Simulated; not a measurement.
All-electron atom: Sn II in [Kr] 4d10 5s1 5p1 6s1 (not the ground configuration).

Method: Dirac Kohn-Sham, PBEsol, spin-unpolarised, spherical densities, point nucleus; open shells fill j = l - 1/2 first; computed with a radial shooting solver on a logarithmic mesh with Libxc functionals.

Energy parts (eV):
| part | energy |
|---|---|
| total | -168043.239 |
| kinetic | 176937.823 |
| electron-nucleus | -407372.234 |
| Hartree | 66800.411 |
| exchange-correlation | -4409.240 |

Orbitals (lengths in bohr, moments of r in powers of bohr; <r^-3> diverges for s and p1/2):
| orbital | occ. | eigenvalue (eV) | <r> | <1/r> | <r^4> | <r^-3> |
|---|---|---|---|---|---|---|
| 1s1/2 | 2 | -28993.42 | 0.02906 | 53.07 | 3.410e-06 | - |
| 2s1/2 | 2 | -4387.252 | 0.1252 | 12.31 | 0.0005921 | - |
| 2p1/2 | 2 | -4099.493 | 0.1058 | 12.29 | 0.0003815 | - |
| 2p3/2 | 4 | -3869.038 | 0.1112 | 11.44 | 0.0004484 | 4298 |
| 3s1/2 | 2 | -857.2049 | 0.3393 | 4.349 | 0.02653 | - |
| 3p1/2 | 2 | -740.3082 | 0.3300 | 4.258 | 0.02574 | - |
| 3p3/2 | 4 | -698.2285 | 0.3413 | 4.051 | 0.02921 | 800.0 |
| 3d3/2 | 4 | -491.4573 | 0.3126 | 3.898 | 0.02496 | 125.7 |
| 3d5/2 | 6 | -482.7680 | 0.3162 | 3.844 | 0.02598 | 117.3 |
| 4s1/2 | 2 | -146.9822 | 0.8185 | 1.708 | 0.8577 | - |
| 4p1/2 | 2 | -108.0964 | 0.8653 | 1.591 | 1.136 | - |
| 4p3/2 | 4 | -100.4964 | 0.8951 | 1.523 | 1.303 | 144.4 |
| 4d3/2 | 4 | -39.6126 | 1.082 | 1.235 | 3.482 | 15.65 |
| 4d5/2 | 6 | -38.5581 | 1.096 | 1.217 | 3.674 | 14.44 |
| 5s1/2 | 1 | -21.6577 | 2.217 | 0.5843 | 47.03 | - |
| 5p1/2 | 1 | -13.8673 | 2.658 | 0.4829 | 103.8 | - |
| 5p3/2 | 0 | -13.1712 | 2.756 | 0.4641 | 119.7 | 13.21 |
| 6s1/2 | 1 | -6.0500 | 5.476 | 0.2313 | 1564 | - |

The highest occupied level is 6s1/2 at -6.050 eV. The configuration is held as typed, so some empty levels lie below it. The density falls to 0.001 e/bohr^3 at r = 4.93 bohr. Summed over all electrons, <r^2> = 70.29 bohr^2, which gives a Langevin (diamagnetic) susceptibility term of -55.7 x 10^-6 cm^3/mol.

Run on one thread of a shared host, so times are rough (Arm Neoverse V2): 0.14 s of CPU time, 0.14 s wall, 14 iterations on 2648 mesh points.
